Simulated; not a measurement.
The gradient vanishes at this geometry of [W(O)2F]+ (point group Cs).

```xyz
4

W      0.0725     0.2932     0.1435
O      1.5383    -0.4406    -0.4622
O     -0.4791    -0.8330     1.3606
F     -1.1318     0.9804    -1.0418
```
Charge +1, spin multiplicity 3.

**Question.** A frequency calculation with PBE/def2-TZVP with def2 ECPs, unrestricted as run follows. What does it show?

**Answer.** Minimum. Vibrational wavenumbers (cm⁻¹): 141, 169, 207, 498, 746, 934. At this level the state lies 201.0 kJ/mol above the end found at multiplicity 1. At this point <S²> = 2.01. Spin–orbit coupling is left out, which matters for heavy atoms.
